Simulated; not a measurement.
Reactions of CH8OSi2, SMILES `OC[SiH2][SiH3]`.

Program: an electronic-structure code. Geometries: PBE0-D4/def2-TZVP. ΔE: electronic, gas phase. CCSD(T)/CBS is the MP2 limit (def2-TZVPP, def2-QZVPP) plus CCSD(T) − MP2 in def2-TZVPP, frozen cores. This one scheme is used for every species. Functionals use def2-TZVPP. def2 core potentials past Kr. For In, Sb, Sn outer-core shells are correlated without core-valence functions, which leaves a few kJ/mol of doubt a bond. One conformer a species, not always the lowest. Close contacts that the SMILES don't draw, and that count in the energies: Cl···B 2.15 Å in `BC(F)Cl`; Cl···B 2.10 Å in `[BH2][SnH2][CH2]Cl`.

```json
{"reaction": "`OC[SiH2][SiH3]` + `BN` → `BN[SiH2]CO` + SiH₄", "ωB97X-V (kcal/mol)": "-9.7", "HF/CBS(def2) (kcal/mol)": "-14.4"}
{"reaction": "`OC[SiH2][SiH3]` + `BOC(C)F` → `CC(F)[SiH2][SiH3]` + `BOCO`", "ωB97X-V (kcal/mol)": "1.9", "HF/CBS(def2) (kcal/mol)": "2.4"}
{"reaction": "`OC[SiH2][SiH3]` + `[SiH3]O[CH](S)[InH2]` → `[SiH3]O[CH]([SiH3])[InH2]` + `OC[SiH2]S`", "ωB97X-V (kcal/mol)": "-20.8", "HF/CBS(def2) (kcal/mol)": "-23.3"}
{"reaction": "`OC[SiH2][SiH3]` + CH₃SH → `CSCO` + `[SiH3][SiH3]`", "ωB97X-V (kcal/mol)": "-0.2", "HF/CBS(def2) (kcal/mol)": "0.1"}
{"reaction": "`OC[SiH2][SiH3]` + H₂O → `O[SiH2][SiH3]` + CH₃OH", "ωB97X-V (kcal/mol)": "-23.2", "HF/CBS(def2) (kcal/mol)": "-29.1"}
{"reaction": "`OC[SiH2][SiH3]` + `BC(F)Cl` → `BC([SiH3])Cl` + `OC[SiH2]F`", "ωB97X-V (kcal/mol)": "-49.5", "HF/CBS(def2) (kcal/mol)": "-58.6"}
{"reaction": "`OC[SiH2][SiH3]` + H₂S → `OC[SiH2]S` + SiH₄", "ωB97X-V (kcal/mol)": "-15.2", "HF/CBS(def2) (kcal/mol)": "-18.0"}
{"reaction": "`OC[SiH2][SiH3]` + `Cl[BH][SbH2]` → `OC[SiH2][SbH2]` + `[SiH3]BCl`", "ωB97X-V (kcal/mol)": "-2.9", "HF/CBS(def2) (kcal/mol)": "-2.8"}
{"reaction": "`OC[SiH2][SiH3]` + `[BH2][SnH2][CH2]Cl` → `[BH2][SnH2][SiH3]` + `OC[SiH2]CCl`", "ωB97X-V (kcal/mol)": "-10.4", "HF/CBS(def2) (kcal/mol)": "-21.1"}
```

Give the CCSD(T)/CBS values in the same order. (An estimate is asked.)

The calculation gave: -10.3, 2.0, -22.4, 0.1, -22.5, -52.6, -15.4, -3.3, -9.4 kcal/mol.

Largest T1 diagnostic: 0.015, for `Cl[BH][SbH2]`.

Wall times of runs on species here (3 to 14 atoms): PBE0-D4/def2-TZVPP single point (26 runs), 0.2 to 25 s each on 2 to 4 threads, plus one NVIDIA H100 GPU for 2 of the runs; PBE0-D4/def2-TZVP vibrational analysis (20 runs), 0.8 s to 4.4 min each on 2 to 4 threads, plus one NVIDIA H100 GPU for one of the runs. They ran on various AMD EPYC, Arm Neoverse and Intel Xeon processors (where recorded). Some hosts and some GPUs were shared, and the program was a development build.
